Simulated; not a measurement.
Input:

Input:
```yaml
crystal:
  periodic: [false, false, false]
  atoms:
    - {symbol: Te, position_ang: [-0.00000000, -0.00000000, -0.03140517]}
    - {symbol: H, position_ang: [0.00000000, 0.00000000, 1.63306904]}
basis:
  gaussian:
    orbitals: def2-TZVP
hamiltonian:
  xc: {name: PBE0}
magnetization: {spin_polarized: true, initial_magnetization: 1}
relax: {f_tol: 0.003, max_steps: 100}
```

**Question.** What final total energy does it print?

**Answer.** -268.60275 Eh (PBE0/def2-TZVP). The basis has 56 functions.
